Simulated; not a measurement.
```yaml
crystal:
  periodic: [false, false, false]
  atoms:
    - {symbol: B, position_ang: [-0.311897, 1.687082, 1.096258]}
    - {symbol: N, position_ang: [-0.117817, 0.382588, 0.538829]}
    - {symbol: Ge, position_ang: [1.766166, -0.356764, 0.413019]}
    - {symbol: C, position_ang: [-0.972259, -0.295230, 0.162490]}
    - {symbol: C, position_ang: [-0.985285, -0.596479, -1.443462]}
    - {symbol: H, position_ang: [-1.298359, 2.084260, 1.093483]}
    - {symbol: H, position_ang: [0.586706, 2.187841, 1.398482]}
    - {symbol: H, position_ang: [2.450849, -0.007430, -0.864211]}
    - {symbol: H, position_ang: [1.826462, -1.704487, 0.760001]}
    - {symbol: H, position_ang: [2.809645, 0.459733, 1.396397]}
    - {symbol: H, position_ang: [-0.984137, -1.396552, 0.561991]}
    - {symbol: H, position_ang: [-1.817817, 0.014674, 0.323540]}
    - {symbol: H, position_ang: [-1.677862, -1.297550, -1.531794]}
    - {symbol: H, position_ang: [-0.193882, -1.208913, -1.812533]}
    - {symbol: H, position_ang: [-1.030246, 0.342892, -1.990983]}
basis:
  gaussian: {orbitals: def2-mTZVPP}
hamiltonian: {xc: {name: B3LYP}}
scf: {lower_state_search: light}
relax: {f_tol: 0.0001, max_steps: 1}
output: {forces: true}
```

```sh
$ dft run in.yaml --threads 2 --pin off --events-out ev --progress --plain --max-ram 32768MiB --backend cpu
```

Shortened log:

```
Functional definition: B3LYP
1691 factors; integrals over basis functions are off by at most 3.8e-4 eV
mean field evaluation 1: about -60904.9999 eV, gradient 8.6e1 eV
mean field evaluation 2: about -60861.6183 eV, gradient 1.5e2 eV
mean field evaluation 4: about -60920.0078 eV, gradient 1.3e1 eV
mean field evaluation 8: about -60920.3670 eV, gradient 6.5e-1 eV
mean field evaluation 16: about -60920.3681 eV, gradient 3.6e-5 eV
mean field -60920.36812814 eV, -2238.7822354004 hartree, gradient 3.6e-5 eV, S^2 0.000000; 0 other end points of the search recorded, 0 dependent functions left out
reference -60920.36843353 eV, -2238.7822466235 hartree; 33, 33 occupied and 134, 134 virtual orbitals, 1691 factors
relax step   1: F+E_penalty+E_count = -60920.36812814 eV  Δ(F+E_penalty+E_count) = +0.000e0 eV  max|allowed force component| = 1.736e1 eV/Å  Δτ_max = 0.0000 Å  (28 SCF iters, accepted)
Error: geometry relaxation did not converge after 1 steps: max|allowed force component| = 1.74e1 eV/Å (threshold 1.0e-4). Raise `relax.max_steps` over both its present limit and 1, loosen `relax.f_tol`, or start from a geometry closer to equilibrium. Where this run's directory can be resumed (`checkpoint.write`), a resume goes on for up to `relax.max_steps` more
```

Question: What is wrong with this run?

Answer: The relaxation is allowed too few steps for its threshold. The run did not converge.

B3LYP here is the variant with VWN-RPA as its local correlation; programs differ in this.

The run that failed lasted 6.5 s of wall time on 2 threads of AMD EPYC 7R13. The host was shared, so the time is rough. The program was a development build.
